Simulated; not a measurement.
Isolated molecules relaxed with PBE0-D4/def2-TZVP; ΔE leaves out vibrations. CBS: MP2 limit from def2 TZ/QZ plus the TZ coupled-cluster correction, frozen cores. This one scheme is used for every species. Functionals use def2-TZVPP. B3LYP here is the variant with VWN-RPA as its local correlation; programs differ in this. One conformer a species, not always the lowest.

`O=CO[SiH2]CO` + H₂ → `O=CO[SiH3]` + CH₃OH  (hydrogenolysis of the Si–C bond)

| level | ΔE (kJ/mol) | difference from CCSD(T)/CBS |
| --- | --- | --- |
| PBE-D4 | -25.9 | 4.0 |
| r2SCAN-D4 | -27.4 | 2.5 |
| PBE0-D4 | -30.0 | -0.1 |
| B3LYP-D4 | -30.3 | -0.4 |
| ωB97X-V | -30.7 | -0.8 |
| ωB97M-V | -28.0 | 1.9 |
| B2PLYP | -36.6 | -6.7 |
| PBE | -32.7 | -2.8 |
| r2SCAN | -29.4 | 0.5 |
| PBE0 | -36.1 | -6.2 |
| B3LYP | -41.1 | -11.2 |
| HF/def2-TZVPP | -56.1 | -26.2 |
| MP2/def2-TZVPP | -28.8 | 1.1 |
| SCS-MP2/def2-TZVPP | -35.2 | -5.3 |
| CCSD/def2-TZVPP | -37.0 | -7.1 |
| CCSD(T)/def2-TZVPP | -32.5 | -2.6 |
| HF/def2-QZVPP | -56.3 | -26.4 |
| MP2/def2-QZVPP | -27.4 | 2.5 |
| SCS-MP2/def2-QZVPP | -33.7 | -3.8 |
| HF/CBS(def2) | -56.4 | -26.5 |
| MP2/CBS(def2) | -26.2 | 3.7 |
| CCSD/CBS(def2) | -34.4 | -4.5 |
| CCSD(T)/CBS | -29.9 | 0 |

Largest T1 diagnostic among the species: 0.016.

The D4 term adds +10.7 kJ/mol with B3LYP and +6.1 kJ/mol with PBE0; it sums over pairs of atoms, weighted by their polarisabilities, and B3LYP, whose exchange is more repulsive, gets the larger term. From PBE to PBE0 (25 % exact exchange), in def2-TZVPP and without D4, ΔE moves by −3.4 kJ/mol. In def2-TZVPP, CCSD(T) changes the Hartree–Fock value by +23.5 kJ/mol (the triples alone add +4.5 kJ/mol) and MP2 changes it by +27.3 kJ/mol.

CCSD(T)/CBS has its own doubt, a few kJ/mol and more with outer-core shells, so smaller differences from it don't rank the levels.

Wall times of runs on species here (2 to 12 atoms): PBE-D4/def2-TZVPP single point (4 runs), 0.1 to 2.8 s each on 2 to 4 threads; B97M-V/def2-TZVPP single point (3 runs), 0.15 to 8.5 s each on 2 threads; PBE0-D4/def2-TZVP relaxation (4 runs), 0.15 to 38 s each on 2 to 4 threads; CCSD(T)/def2-QZVPP single point (2 runs), 0.15 to 87 s each on 2 threads. The processor was Arm Neoverse V2 (where recorded). Some hosts were shared, so the times are rough. The program was a development build.
